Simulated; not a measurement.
All-electron atom: Gd+ in [Xe] 4f8 6s1 (not the ground configuration). Method: scalar-relativistic Kohn-Sham, BLYP, spin-polarised, spherical densities, finite nucleus; open shells are filled with parallel spins first (spin-orbit coupling, left out, can overturn this in heavy ions); Fermi nuclear charge, rms radius 5.1569 fm; computed with a radial shooting solver on a logarithmic mesh with Libxc functionals.

Local quantities along the radius. ELF = 1/(1 + alpha^2) is the electron localisation function; alpha = (tau - tau_W)/tau_unif compares the Pauli kinetic energy density with that of the uniform gas (summed over spins); r v_xc is r times the local exchange-correlation potential of spin up (hartree bohr). tau is taken from the large components.

r (bohr)    ELF    alpha   r v_xc
0.000915  0.999  0.02378  -0.1142
0.00124   0.999  0.02436  -0.1295
0.001694  0.999  0.02583  -0.1516
0.002296  0.999  0.02846  -0.1803
0.003112  0.999  0.03299  -0.2172
0.004251  0.998  0.04101  -0.2637
0.005761  0.997  0.05504  -0.3169
0.007808  0.993  0.08195  -0.3754
0.01067   0.980   0.1411  -0.4356
0.01446   0.928   0.2784  -0.4864
0.01959   0.726   0.6147  -0.5222
0.02677   0.396    1.236  -0.5476
0.03628   0.351    1.358  -0.6016
0.04916   0.597   0.8210  -0.7437
0.06717   0.745   0.5853  -0.8710
0.09103   0.568   0.8719  -0.9037
0.1234    0.338    1.399  -0.9135
0.1685    0.606   0.8065   -1.117
0.2284    0.733   0.6033   -1.211
0.3096    0.318    1.465   -1.077
0.4229    0.426    1.161   -1.200
0.5732    0.729   0.6102   -1.408
0.7768    0.509   0.9827   -1.299
1.053     0.338    1.400   -1.167
1.438     0.584   0.8435   -1.128
1.949     0.508   0.9832  -0.9551
2.642     0.169    2.215  -0.7574
3.609     0.296    1.543  -0.6691
4.891     0.765   0.5541  -0.5200
6.629     0.812   0.4808  -0.3530
9.056     0.241    1.776  -0.2233

On this mesh the ELF has minima near r = 0.031, 0.12, 0.36, 1.1, 3.1 bohr, which separate the shells, and maxima near 0.067 (0.74), 0.23 (0.73), 0.57 (0.73), 1.7 (0.61), 5.7 (0.83).

Self-consistent cycle (total energy in hartree, residual of the potential): 1: -11267.91969, 6e+00; 2: -11270.73638, 3e+00; 3: -11271.21113, 7e-01; 4: -11271.16224, 6e-01; 5: -11271.21965, 2e-01; 6: -11271.22762, 1e-01; 7: -11271.22972, 5e-02; 8: -11271.23023, 1e-02; 9: -11271.23026, 4e-04; 10: -11271.23026, 2e-04; 11: -11271.23026, 1e-04; 12: -11271.23026, 1e-04; 13: -11271.23026, 4e-06; 14: -11271.23026, 8e-07; 15: -11271.23026, 6e-08; 16: -11271.23026, 7e-09.

The calculation behind this needed 0.28 s of wall time on one thread of Arm Neoverse V2. The host was shared with other jobs, which can slow a run.
